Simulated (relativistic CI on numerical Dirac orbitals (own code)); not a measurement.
Energy levels of Ac17+

Calculated at this level of theory: Dirac-Coulomb-Breit CI, KLI orbitals optimised for each configuration, a model potential for QED, unscaled Slater integrals (own radial code, finite nucleus).

Configurations in the expansion (outside the closed core [Kr] 4d10 4f14): 5s2 5p6 5d4, 5s2 5p6 5d3 5f, 5s2 5p5 5d5, 5s2 5p6 5d3 6s, 5s2 5p6 5d3 5g, 5s 5p6 5d5, 5s2 5p6 5d3 6p, 5s2 5p6 5d2 5f 6s, 5s2 5p6 5d2 6s 6p, 5s2 5p6 5d3 6d, 5s 5p6 5d4 5f, 5s2 5p6 5d2 6s2, 5s2 5p6 5d 5f 6s2, 5s2 5p6 5d 5g 6s2, 5s2 5p6 5d 6s2 6p, 5p6 5d6, 5p5 5d7. Double excitations out of closed p, d and f shells are left out; levels of such configurations are missing from the list, as are those of other unlisted configurations, and high levels can miss mixing partners.

The lowest level is 5s2 5p6 5d4 3P_0, with 56 % of that term; Hund's rules for 5s2 5p6 5d4 give 5D with J = 0, of which the calculation keeps J, while another term leads.

| No. | Configuration | Term | J | E (cm⁻¹) | % | Next component (%) | Lifetime (s) |
| --- | --- | --- | --- | --- | --- | --- | --- |
| 1 | 5s2 5p6 5d4 | 3P | 0 | 0.0 | 56 | 34 5D |  |
| 2 | 5s2 5p6 5d4 | 5D | 1 | 45851.5 | 66 | 34 3P | 3.70e-04 |
| 3 | 5s2 5p6 5d4 | 5D | 2 | 66547.6 | 58 | 12 3D | 4.15e-03 |
| 4 | 5s2 5p6 5d4 | 3F | 4 | 68691.8 | 30 | 22 3H |  |
| 5 | 5s2 5p6 5d4 | 5D | 3 | 73940.2 | 35 | 26 3F | 1.02e-01 |
| 6 | 5s2 5p6 5d4 | 5D | 0 | 108340.8 | 61 | 20 1S | 1.03e-04 |
| 7 | 5s2 5p6 5d4 | 5D | 4 | 113856.2 | 41 | 40 3H | 3.50e-04 |
| 8 | 5s2 5p6 5d4 | 5D | 2 | 113952.3 | 32 | 28 3F | 1.72e-04 |
| 9 | 5s2 5p6 5d4 | 3G | 3 | 116822.7 | 43 | 42 5D | 3.20e-04 |
| 10 | 5s2 5p6 5d4 | 3H | 5 | 125648.7 | 69 | 31 3G | 5.97e-04 |
| 11 | 5s2 5p6 5d4 | 3P | 1 | 129340.0 | 49 | 33 3D | 2.35e-04 |
| 12 | 5s2 5p6 5d4 | 3H | 6 | 131947.1 | 53 | 47 1I | 3.48e-01 |
| 13 | 5s2 5p6 5d4 | 3G | 4 | 138800.2 | 59 | 35 1G | 1.30e-03 |
| 14 | 5s2 5p6 5d4 | 3F | 3 | 138807.6 | 43 | 30 3D | 3.92e-04 |
| 15 | 5s2 5p6 5d4 | 3D | 2 | 140238.8 | 36 | 30 3P | 9.57e-04 |
| 16 | 5s2 5p6 5d4 | 3F | 2 | 161323.2 | 44 | 30 3P | 1.54e-04 |
| 17 | 5s2 5p6 5d4 | 3F | 4 | 165163.1 | 55 | 23 5D | 2.86e-04 |
| 18 | 5s2 5p6 5d4 | 3F | 3 | 180256.8 | 46 | 21 5D | 1.06e-04 |
| 19 | 5s2 5p6 5d4 | 1G | 4 | 182802.5 | 34 | 29 3F | 1.49e-04 |
| 20 | 5s2 5p6 5d4 | 3P | 2 | 185812.8 | 48 | 27 1D | 1.07e-03 |
| 21 | 5s2 5p6 5d4 | 3D | 1 | 188395.7 | 61 | 24 3P | 8.01e-05 |
| 22 | 5s2 5p6 5d4 | 3G | 5 | 190208.8 | 69 | 31 3H | 2.26e-04 |
| 23 | 5s2 5p6 5d4 | 1I | 6 | 193097.5 | 53 | 47 3H | 2.49e-04 |
| 24 | 5s2 5p6 5d4 | 3P | 0 | 198991.5 | 57 | 42 1S | 1.80e-04 |
| 25 | 5s2 5p6 5d4 | 3F | 2 | 204442.6 | 54 | 37 3P | 1.16e-04 |
| 26 | 5s2 5p6 5d4 | 1F | 3 | 207563.4 | 39 | 34 3D | 1.64e-04 |
| 27 | 5s2 5p6 5d4 | 1S | 0 | 228670.0 | 65 | 32 3P | 2.64e-04 |
| 28 | 5s2 5p6 5d4 | 3P | 1 | 230612.3 | 93 | 5 3D | 1.25e-04 |
| 29 | 5s2 5p6 5d4 | 3F | 3 | 230695.7 | 68 | 29 1F | 2.00e-04 |
| 30 | 5s2 5p6 5d4 | 1G | 4 | 234611.6 | 74 | 18 3F | 1.31e-04 |

Energies count from the lowest computed level; lifetimes are radiative, by E1, M1, E2, M2, E3 decay to levels of this space only; some are left blank where a channel outside the calculation adds to the decay or the decay crosses a small, uncertain gap.

The mean weight of the leading LS term, summed over parents, in these 30 levels is 53 %, and that of the leading jj configuration (from the same eigenvectors) 88 %, so jj coupling describes them better and the LS labels are nominal.

At this charge energies of transitions that change n are usually good to better than 1 %, and those within a shell (Δn = 0) to a few per cent. Terms inside the open d or f shell come out 10 to 20 % too wide with unscaled integrals.

LS names give the leading component of a level, which can be under half, so a name can repeat, a term be missing and a line seem to break the LS rules.

Time and hardware: the run behind this took 3.7 s of wall time on one thread of Arm Neoverse N1. The host was shared, so the time is rough.
